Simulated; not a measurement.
Reactions of CH3BrF2Sn (`[CH3][Sn]([F])([F])[Br]`).

Calculated with an electronic-structure code (gas phase, PBE0-D4/def2-TZVP geometries, no zero-point term in ΔE). CCSD(T)/CBS is the MP2 limit (def2-TZVPP, def2-QZVPP) plus CCSD(T) − MP2 in def2-TZVPP, frozen cores. This one scheme is used for every species. def2 core potentials past Kr. For Br, Ge, Sn outer-core shells are correlated without core-valence functions, which leaves a few kJ/mol of doubt a bond. Scalar relativity is left out up to krypton. Each species was taken in one conformer, which may not be the lowest.

```
                                                                                           reaction  MP2/CBS(def2) (kcal/mol)
                        `[CH3][Sn]([F])([F])[Br]` + `OB(F)Br` → `[F][Sn]([F])([Br])[Br]` + `CB(O)F`                      -4.6
                               `[CH3][Sn]([F])([F])[Br]` + `C#N` → `[CH3][Sn]([F])([F])[C]#N` + HBr                      23.4
  `[CH3][Sn]([F])([F])[Br]` + `Cl[SiH2][NH][GeH3]` → `[F][Sn]([F])([Cl])[Br]` + `C[SiH2][NH][GeH3]`                      12.7
`[CH3][Sn]([F])([F])[Br]` + `F[CH2][SnH2][SiH3]` → `[CH3][Sn]([F])([F])[SiH3]` + `F[CH2][SnH2][Br]`                      -1.6
              `[CH3][Sn]([F])([F])[Br]` + `O[SiH2]B(F)F` → `[F][Sn]([F])([F])[Br]` + `CB(F)[SiH2]O`                      31.5
```

Task: Give the CCSD(T)/CBS values in the same order. (An estimate is asked.)

Result: the program gave: -5.5, 22.4, 11.6, -1.6, 30.5 kcal/mol.

Largest T1 diagnostic: 0.014, for `C#N`.

Wall times of runs on species here (2 to 13 atoms): PBE0-D4/def2-TZVPP single point (16 runs), 0.3 to 11 s each on 2 to 4 threads; CCSD(T)/def2-TZVPP single point (16 runs), 0.6 s to 5.5 min each on 2 to 4 threads, plus one NVIDIA H100 GPU for 2 of the runs. They ran on various AMD EPYC and Arm Neoverse processors (where recorded). Some hosts and some GPUs were shared with other jobs. The program was a development build.
